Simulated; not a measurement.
Db III, configuration [Hg] 5f14 6p(1/2: 2, 3/2: 3) 6d2 7s2 (not the ground configuration).

Method: Dirac Kohn-Sham, PBEsol, spin-unpolarised, spherical densities, finite nucleus; open shells fill j = l - 1/2 first; Fermi nuclear charge, rms radius 5.96 fm (estimated from 0.836 A^(1/3) + 0.57 fm); computed with a radial shooting solver on a logarithmic mesh with Libxc functionals.

Energy parts (hartree):
| part | energy |
|---|---|
| total | -39708.2101 |
| kinetic | 53100.4997 |
| electron-nucleus | -106596.0966 |
| Hartree | 14394.6448 |
| exchange-correlation | -607.2579 |

Orbitals (lengths in bohr, moments of r in powers of bohr):
| orbital | occ. | eigenvalue (hartree) | <1/r> | <r^2> | <r^4> |
|---|---|---|---|---|---|
| 1s1/2 | 2 | -5918.404 | 159.1 | 0.0001760 | 9.354e-08 |
| 2s1/2 | 2 | -1166.727 | 41.67 | 0.002529 | 0.00001174 |
| 2p1/2 | 2 | -1133.006 | 41.90 | 0.001674 | 6.348e-06 |
| 2p3/2 | 4 | -854.9017 | 26.61 | 0.002825 | 0.00001576 |
| 3s1/2 | 2 | -307.0943 | 14.85 | 0.01653 | 0.0004186 |
| 3p1/2 | 2 | -291.0119 | 14.81 | 0.01458 | 0.0003435 |
| 3p3/2 | 4 | -224.7760 | 10.74 | 0.02056 | 0.0006628 |
| 3d3/2 | 4 | -199.5205 | 10.65 | 0.01516 | 0.0004049 |
| 3d5/2 | 6 | -187.3250 | 9.960 | 0.01671 | 0.0004823 |
| 4s1/2 | 2 | -84.73434 | 6.356 | 0.07482 | 0.008008 |
| 4p1/2 | 2 | -77.07003 | 6.262 | 0.07320 | 0.007845 |
| 4p3/2 | 4 | -58.69799 | 4.871 | 0.09808 | 0.01392 |
| 4d3/2 | 4 | -46.66855 | 4.702 | 0.09435 | 0.01357 |
| 4d5/2 | 6 | -43.51237 | 4.458 | 0.1017 | 0.01569 |
| 4f5/2 | 6 | -27.66380 | 4.233 | 0.08962 | 0.01374 |
| 4f7/2 | 8 | -26.76238 | 4.141 | 0.09292 | 0.01471 |
| 5s1/2 | 2 | -20.89903 | 2.913 | 0.2982 | 0.1239 |
| 5p1/2 | 2 | -17.61622 | 2.805 | 0.3138 | 0.1395 |
| 5p3/2 | 4 | -12.64001 | 2.264 | 0.4206 | 0.2510 |
| 5d3/2 | 4 | -7.84625 | 2.049 | 0.4942 | 0.3634 |
| 5d5/2 | 6 | -7.12136 | 1.948 | 0.5360 | 0.4285 |
| 5f5/2 | 6 | -1.70583 | 1.492 | 0.9236 | 1.591 |
| 5f7/2 | 8 | -1.58211 | 1.450 | 0.9787 | 1.807 |
| 6s1/2 | 2 | -3.84163 | 1.234 | 1.372 | 2.678 |
| 6p1/2 | 2 | -2.78935 | 1.117 | 1.641 | 3.947 |
| 6p3/2 | 3 | -1.92957 | 0.8885 | 2.391 | 8.467 |
| 6d3/2 | 2 | -0.80055 | 0.6322 | 4.648 | 35.33 |
| 6d5/2 | 0 | -0.73907 | 0.5945 | 5.195 | 44.07 |
| 7s1/2 | 2 | -0.80895 | 0.4731 | 8.036 | 92.62 |

The highest occupied level is 6d3/2 at -21.784 eV. The density falls to 0.001 e/bohr^3 at r = 4.21 bohr. Summed over all electrons, <r^2> = 63.32 bohr^2, which gives a Langevin (diamagnetic) susceptibility term of -50.1 x 10^-6 cm^3/mol. The electron density at the nucleus is 1.875e+07 e/bohr^3.

Run time: the calculation behind this took 0.21 s of wall time on one thread (processor not recorded).
